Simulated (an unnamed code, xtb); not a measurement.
CH2FSSn: which of two structures lies lower

Structure I: a doublet given by its coordinates. Structure II: a doublet given by its coordinates. Both are isolated molecules in the gas phase, relaxed with PBE-D3(BJ)/def2-SVP.

I (Å):

```json
{"atom": "C", "x (Å)": "0.0078", "y (Å)": "1.7394", "z (Å)": "0.6355"}
{"atom": "F", "x (Å)": "1.9390", "y (Å)": "-0.4023", "z (Å)": "1.4346"}
{"atom": "S", "x (Å)": "-0.8497", "y (Å)": "0.4552", "z (Å)": "-0.0563"}
{"atom": "Sn", "x (Å)": "0.6129", "y (Å)": "-1.5639", "z (Å)": "0.4892"}
{"atom": "H", "x (Å)": "0.9599", "y (Å)": "1.5538", "z (Å)": "1.1606"}
{"atom": "H", "x (Å)": "-0.4118", "y (Å)": "2.7531", "z (Å)": "0.5450"}
```

Close contacts (Å): C1–S3 1.69, F2–Sn4 2.00, S3–Sn4 2.55, C1–H5 1.10, C1–H6 1.10.

II (Å):

```yaml
atoms:
  - { symbol: C, position_ang: [1.2726, 0.6276, 0.6844] }
  - { symbol: F, position_ang: [-1.4743, 2.0962, 0.5039] }
  - { symbol: S, position_ang: [0.6650, -0.1658, 2.0904] }
  - { symbol: Sn, position_ang: [-1.2255, 0.1305, 0.3008] }
  - { symbol: H, position_ang: [0.9680, 1.6695, 0.4643] }
  - { symbol: H, position_ang: [2.1814, 0.2492, 0.1842] }
```

Close contacts (Å): C1–S3 1.72, C1–Sn4 2.58, F2–Sn4 1.99, S3–Sn4 2.62, C1–H5 1.11, C1–H6 1.10.

**Question.** Which of the two would you expect CCSD(T)/def2-SVP + ΔMP2/def2-TZVPP electronic energies to favour?

**Answer.** Too close to call at this level: CCSD(T)/def2-SVP + ΔMP2/def2-TZVPP gives E(II) − E(I) = −0.042 eV.

The same difference at several levels:

| level | geometry | E(II) − E(I) (eV) | departure from the last row (eV) | job, with rough time for the two |
| --- | --- | --- | --- | --- |
| GFN2-xTB | GFN2-xTB | −0.018 | +0.025 | optimisation |
| HF/STO-3G | GFN2-xTB | +0.438 | +0.480 | single point, 21 s |
| r2SCAN-D4/def2-SVP | GFN2-xTB | +0.240 | +0.283 | single point, 19 s |
| PBE-D3(BJ)/def2-SVP | PBE-D3(BJ)/def2-SVP | +0.142 | +0.184 | optimisation, 3.1 min |
| HF/def2-SVP | PBE-D3(BJ)/def2-SVP | +0.309 | +0.352 | part of the CCSD(T) run |
| MP2/def2-SVP | PBE-D3(BJ)/def2-SVP | +0.033 | +0.076 | part of the CCSD(T) run |
| CCSD(T)/def2-SVP | PBE-D3(BJ)/def2-SVP | +0.086 | +0.129 | single point |
| CCSD(T)/def2-SVP + ΔMP2/def2-TZVPP | PBE-D3(BJ)/def2-SVP | −0.042 |  | single point, 4.4 min |

The largest departure from CCSD(T)/def2-SVP + ΔMP2/def2-TZVPP is that of HF/STO-3G, 0.480 eV. The last row adds to CCSD(T) the change of the MP2 difference between the two basis sets, here −0.129 eV.

With harmonic frequencies from PBE-D3(BJ)/def2-SVP (ideal gas, rigid rotor, one conformer each, 298.15 K, 1 atm): the zero-point term adds +0.006 eV; ΔH is −0.039 and ΔG −0.036 eV.

Open shells are spin-unrestricted, with notable spin contamination under HF/STO-3G. The correlated steps freeze 11 core orbitals; the filled d shell of Sn is correlated, in a basis made for valence electrons. Atoms past krypton carry core potentials in the def2 sets, other sets are all-electron and non-relativistic, and no spin–orbit term is included. Mirror images aren't counted in ΔG. Programs: unnamed code, xtb 6.7.1; the last row on 1 thread of AMD EPYC (Zen 3) on a shared host.
